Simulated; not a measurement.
Ac IV, configuration [Xe] 4f14 5d10 6s1 6p6 7s1 (not the ground configuration). Method: scalar-relativistic Kohn-Sham, LDA (Slater exchange, Perdew-Zunger correlation), spin-polarised, spherical densities, point nucleus; open shells are filled with parallel spins first (spin-orbit coupling, left out, can overturn this in heavy ions); computed with a radial shooting solver on a logarithmic mesh with Libxc functionals.

Normalised radial functions P(r) = r R(r), r in bohr:

r           7s up
0.00167    0.0380
0.002281   0.0449
0.003116   0.0515
0.004257   0.0565
0.005816   0.0579
0.007945   0.0529
0.01085    0.0380
0.01483    0.0107
0.02026   -0.0276
0.02768   -0.0673
0.03781   -0.0876
0.05165   -0.0620
0.07057    0.0179
0.0964     0.1063
0.1317     0.1066
0.1799    -0.0286
0.2458    -0.1659
0.3358    -0.0871
0.4551     0.1586
0.6218     0.2297
0.8494    -0.0647
1.16      -0.3668
1.585     -0.2158
2.166      0.3076
2.959      0.6610
4.042      0.5369
5.522      0.2094
7.544      0.0355
10.31      0.0021

7s up: eigenvalue -22.993 eV, 6 radial nodes at r = 0.0163, 0.0666, 0.171, 0.376, 0.806, 1.82 bohr, <r> = 3.34 bohr, 90 % of the charge inside 4.67 bohr.

The calculation behind this took 0.43 s (wall time) on one thread (processor not recorded).
